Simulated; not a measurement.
Numerical settings for the berkelium ion Bk2+, [Rn] 5f9. Calculated with a radial shooting solver on a logarithmic mesh with Libxc functionals: Dirac Kohn-Sham, LDA (Slater exchange, Perdew-Wang correlation), spin-unpolarised, spherical densities, point nucleus; open shells fill j = l - 1/2 first. The defaults (mesh step 0.008 in ln r, mesh end at 40 bohr or more with all orbitals vanishing there, Anderson mixing 0.5 over 9 steps, residual threshold near 1e-9 with the energy settled to 1e-9 hartree or 1e-11 of itself, here a cap of 78 iterations) give E = -32212.677 hartree and 5f7/2 at -16.815 eV in 16 iterations. Run on one thread of a shared host, so times are rough (Arm Neoverse N1): 0.3 s of CPU time, 0.3 s wall, 16 iterations on 2587 mesh points. Changes against that run (0 stands for a change within the tolerance of the run):

[
 {"setting": "mesh step in ln r 0.12", "iterations": "4", "converged": "no", "E (mhartree)": "diverged", "e(5f7/2) (meV)": "-", "CPU (s)": "0.02"},
 {"setting": "mesh step in ln r 0.005", "iterations": "16", "converged": "yes", "E (mhartree)": "0", "e(5f7/2) (meV)": "0", "CPU (s)": "0.46"},
 {"setting": "mesh step in ln r 0.02", "iterations": "16", "converged": "yes", "E (mhartree)": "+0.00271", "e(5f7/2) (meV)": "0", "CPU (s)": "0.14"},
 {"setting": "mesh end (bohr) 5", "iterations": "16", "converged": "yes", "E (mhartree)": "+8.96", "e(5f7/2) (meV)": "+313", "CPU (s)": "0.28"},
 {"setting": "mesh end (bohr) 20", "iterations": "16", "converged": "yes", "E (mhartree)": "0", "e(5f7/2) (meV)": "0", "CPU (s)": "0.29"},
 {"setting": "residual threshold 0.01", "iterations": "9", "converged": "yes", "E (mhartree)": "+0.0159", "e(5f7/2) (meV)": "-49.3", "CPU (s)": "0.21"},
 {"setting": "residual threshold 1e-16", "iterations": "78", "converged": "no", "E (mhartree)": "0", "e(5f7/2) (meV)": "0", "CPU (s)": "0.73"},
 {"setting": "mixing 1.5", "iterations": "17", "converged": "yes", "E (mhartree)": "0", "e(5f7/2) (meV)": "0", "CPU (s)": "0.31"},
 {"setting": "linear mixing, mixing 0.05", "iterations": "78", "converged": "no", "E (mhartree)": "+0.345", "e(5f7/2) (meV)": "-179", "CPU (s)": "1.2"},
 {"setting": "linear mixing, mixing 0.8", "iterations": "78", "converged": "no", "E (mhartree)": "+2.99e+04", "e(5f7/2) (meV)": "+1.16e+04", "CPU (s)": "2.2"},
 {"setting": "mixing history 20", "iterations": "22", "converged": "yes", "E (mhartree)": "0", "e(5f7/2) (meV)": "0", "CPU (s)": "0.37"},
 {"setting": "iteration cap 3", "iterations": "3", "converged": "no", "E (mhartree)": "+171", "e(5f7/2) (meV)": "+943", "CPU (s)": "0.08"}
]

Settings that end as converged yet miss the energy by more than 1 mhartree: mesh end (bohr) 5 (+0.00896 hartree). A mesh that ends early acts as a hard wall.
